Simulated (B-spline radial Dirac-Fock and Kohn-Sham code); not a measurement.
# How the binding energies of Mt add up

System: neutral meitnerium in the configuration [Rn] 5f14 6d8 7s1 (not the ground configuration); nuclear rms radius 6.0196 fm (A = 277).

These are calculated numbers from a B-spline atomic structure program; the model is ΔSCF Dirac-Fock with Breit, self-energy and vacuum polarisation, finite nucleus, configuration average. The model has no electron correlation. Energies are counted from the vacuum level. Subshells whose hole state is unreliable or did not converge are left out.

All terms are in eV, carry their sign (relaxation lowers the binding energy) and add up to the binding energy; ⟨r⟩ is the mean radius of the orbital in the initial state.

| subshell | −ε (Koopmans) | relaxation | Breit | QED | binding energy | ⟨r⟩ (bohr) |
| --- | --- | --- | --- | --- | --- | --- |
| 1s | 178804.6 | -128.69 | -888.27 | -477.06 | 177310.5 | 0.010 |
| 2s | 36069.0 | -77.59 | -122.20 | -89.15 | 35780.1 | 0.042 |
| 2p1/2 | 35019.1 | -85.30 | -203.96 | -15.93 | 34713.9 | 0.033 |
| 2p3/2 | 25716.7 | -74.16 | -90.46 | -13.22 | 25538.9 | 0.046 |
| 3s | 9687.6 | -46.43 | -26.14 | -20.31 | 9594.7 | 0.112 |
| 3p1/2 | 9193.0 | -48.68 | -43.56 | -4.33 | 9096.5 | 0.104 |
| 3p3/2 | 6941.9 | -42.59 | -18.09 | -3.91 | 6877.3 | 0.127 |
| 3d3/2 | 6183.8 | -47.11 | -17.63 | 1.16 | 6120.2 | 0.108 |
| 3d5/2 | 5788.1 | -45.34 | -11.75 | 0.28 | 5731.3 | 0.115 |
| 4s | 2771.7 | -24.97 | -6.68 | -5.72 | 2734.3 | 0.241 |
| 4p1/2 | 2533.4 | -25.41 | -11.23 | -1.08 | 2495.6 | 0.237 |
| 4p3/2 | 1893.2 | -22.19 | -3.90 | -1.03 | 1866.0 | 0.278 |
| 4d3/2 | 1523.6 | -22.85 | -3.38 | 0.35 | 1497.7 | 0.270 |
| 4d5/2 | 1416.6 | -22.04 | -1.87 | 0.13 | 1392.9 | 0.281 |
| 4f5/2 | 931.4 | -23.63 | -0.57 | 0.40 | 907.6 | 0.261 |
| 4f7/2 | 900.7 | -23.17 | 0.13 | 0.29 | 877.9 | 0.266 |
| 5s | 713.9 | -12.66 | -1.70 | -1.62 | 697.9 | 0.483 |
| 5p1/2 | 608.0 | -12.38 | -2.84 | -0.27 | 592.5 | 0.492 |
| 5p3/2 | 430.9 | -10.47 | -0.77 | -0.25 | 419.5 | 0.574 |
| 5f5/2 | 64.18 | -7.72 | 0.15 | 0.09 | 56.69 | 0.766 |
| 5f7/2 | 59.00 | -7.47 | 0.26 | 0.07 | 51.85 | 0.785 |
| 6p1/2 | 89.03 | -4.40 | -0.52 | -0.05 | 84.06 | 1.094 |
| 6p3/2 | 53.14 | -3.03 | -0.08 | -0.03 | 50.00 | 1.340 |
| 6d | 9.09 | -1.50 | 0.01 | 0.01 | 7.62 | 2.085 |
| 7s | 10.27 | -0.53 | -0.03 | -0.05 | 9.66 | 2.815 |

For the deepest level, K (1s), the Breit terms make up -0.501 % of the binding energy, QED -0.269 % and orbital relaxation -0.073 %.

Spin-orbit splittings: 2p 9175.1 eV, 3p 2219.2 eV, 3d 388.9 eV, 4p 629.6 eV, 4d 104.9 eV, 4f 29.69 eV, 5p 173.1 eV.
